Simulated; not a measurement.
Results at the PBE0-D4/def2-TZVP geometry: HOMO energy (PBE0/def2-TZVPP) -6.55 eV; HOMO energy (PBE/def2-TZVPP) -5.47 eV; LUMO energy (PBE0/def2-TZVPP) -0.23 eV.

Each molecule was computed in one conformer, which needn't be the lowest.

Task: Which molecule gave them?
A. `BC(=C)NCF`
B. `[O]1[SiH2][GeH2]1`
C. `CC(=N)C[SeH]`
D. `C/N=C\[Se]C`

Result: D. The others give `[O]1[SiH2][GeH2]1`: -7.01, -5.95, -1.09; `BC(=C)NCF`: -6.71, -5.66, -1.99; `CC(=N)C[SeH]`: -6.71, -5.53, -0.55.

Wall-clock times of runs on species here: PBE0-D4/def2-TZVP vibrational analysis (3 runs), 70 s to 3.8 min each. They ran on 2 to 4 threads of Arm Neoverse V1 or Arm Neoverse V2 (where recorded). Some shared hosts; development build.
